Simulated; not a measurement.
The numbers below are computed, except where a source is named.
All-electron atom: the rubidium ion Rb32+ in [He] 2s2 2p1 (the NIST ground configuration).

Level of theory: Dirac Kohn-Sham, LDA (Slater exchange, Perdew-Wang correlation), spin-unpolarised, spherical densities, point nucleus; open shells fill j = l - 1/2 first (a radial shooting solver on a logarithmic mesh with Libxc functionals).

Energy parts (eV):
| part | energy |
|---|---|
| total | -49782.644 |
| kinetic | 51766.034 |
| electron-nucleus | -103971.089 |
| Hartree | 3287.096 |
| exchange-correlation | -864.685 |

Orbitals (lengths in bohr, moments of r in powers of bohr; <r^-3> diverges for s and p1/2; r(90%) holds 90 % of the orbital's charge):
orbital  occ.  eigenvalue (eV)  <r^-3>  r(90%)  <1/r>
1s1/2       2        -17432.39       -  0.0718  37.95
2s1/2       2        -4004.348       -   0.255  9.144
2p1/2       1        -3906.094       -   0.227  9.081
2p3/2       0        -3833.253    1851   0.231  8.756

The highest occupied level is 2p1/2 at -3906.1 eV. For comparison, the ionisation energy in NIST's Atomic Spectra Database is 3988 eV (semi-empirical). In exact Kohn-Sham theory the highest level is minus the ionisation energy, but local and semilocal functionals leave it too shallow, through self-interaction and a potential that decays too fast; potentials with the right tail come closer. Summed over all electrons, <r^2> = 0.09298 bohr^2, which gives a Langevin (diamagnetic) susceptibility term of -0.0736 x 10^-6 cm^3/mol. The density falls to 0.001 e/bohr^3 at r = 0.56 bohr.

Beside tabulated values, note that spin-unpolarised runs miss the spin-polarisation part of the exchange energy of open shells.

Cost: the run behind this needed 0.05 s on one thread (processor not recorded).
